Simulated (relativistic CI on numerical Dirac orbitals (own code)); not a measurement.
**Inner-shell lines of Rb8+**

These numbers are calculated, not measured: Dirac-Coulomb-Breit CI, orbitals from a KLI potential per configuration, a model potential for QED, unscaled Slater integrals (own radial code, finite nucleus).

Configurations in the expansion (outside the closed core 2s2 2p6 3s2 3p6 3d10): 1s²4s, 1s4s4p, 1s4s5p, 1s4p5p, 1s²4p, 1s4p². Levels of other configurations are missing.

The table holds the strongest lines. The upper levels have an inner-shell vacancy. Auger decay, open to those above the ionisation limit, is not computed, and radiative decays to configurations outside the model are missing too. Absolute energies can be off by a few tenths of a per cent, and with unscaled integrals term splittings come out 10 to 25 % too wide, so close lines can change order. LS names give the leading component, which can be well under half, for lower levels too. Brackets number the levels in order of energy.

| λ (Å) | Upper | Lower | A (s⁻¹) | gA (s⁻¹) |
| --- | --- | --- | --- | --- |
| 0.815044 | 1s4s4p ²P°1/2 [7] | 1s²4s ²S1/2 [1] | 2.95e+13 | 5.90e+13 |
| 0.814978 | 1s4s4p ²P°3/2 [8] | 1s²4s ²S1/2 [1] | 3.28e+13 | 1.31e+14 |
| 0.814932 | 1s4p² ²P1/2 [13] | 1s²4p ²P°3/2 [3] | 1.66e+13 | 3.33e+13 |
| 0.814884 | 1s4p² ²P3/2 [15] | 1s²4p ²P°3/2 [3] | 3.18e+13 | 1.27e+14 |
| 0.814852 | 1s4p² ²P1/2 [13] | 1s²4p ²P°1/2 [2] | 4.01e+13 | 8.02e+13 |
| 0.814804 | 1s4p² ²P3/2 [15] | 1s²4p ²P°1/2 [2] | 2.16e+13 | 8.64e+13 |
| 0.814784 | 1s4p² ²D5/2 [16] | 1s²4p ²P°3/2 [3] | 1.89e+13 | 1.13e+14 |
| 0.814773 | 1s4p² ²D3/2 [17] | 1s²4p ²P°3/2 [3] | 2.15e+13 | 8.59e+13 |
| 0.814693 | 1s4p² ²D3/2 [17] | 1s²4p ²P°1/2 [2] | 6.09e+12 | 2.44e+13 |
| 0.814587 | 1s4p² ²S1/2 [18] | 1s²4p ²P°3/2 [3] | 1.81e+13 | 3.62e+13 |
| 0.814576 | 1s4s4p ²P°3/2 [9] | 1s²4s ²S1/2 [1] | 7.77e+12 | 3.11e+13 |
| 0.814576 | 1s4s4p ²P°1/2 [10] | 1s²4s ²S1/2 [1] | 1.20e+13 | 2.40e+13 |
| 0.811528 | 1s4p5p ⁴P3/2 [33] | 1s²4p ²P°3/2 [3] | 4.02e+12 | 1.61e+13 |
| 0.811527 | 1s4s5p ²P°1/2 [22] | 1s²4s ²S1/2 [1] | 1.53e+13 | 3.06e+13 |
| 0.811525 | 1s4s5p ²P°3/2 [23] | 1s²4s ²S1/2 [1] | 1.43e+13 | 5.74e+13 |
| 0.811488 | 1s4p5p ²D3/2 [32] | 1s²4p ²P°1/2 [2] | 1.11e+13 | 4.43e+13 |
| 0.811483 | 1s4p5p ²D5/2 [38] | 1s²4p ²P°3/2 [3] | 1.29e+13 | 7.71e+13 |
| 0.811471 | 1s4p5p ²P3/2 [39] | 1s²4p ²P°3/2 [3] | 5.92e+12 | 2.37e+13 |
| 0.811452 | 1s4p5p ²S1/2 [40] | 1s²4p ²P°3/2 [3] | 1.28e+13 | 2.56e+13 |
| 0.811426 | 1s4p5p ²D5/2 [41] | 1s²4p ²P°3/2 [3] | 3.00e+12 | 1.80e+13 |

The run behind this took 0.31 s (wall time) on one thread (processor not recorded).
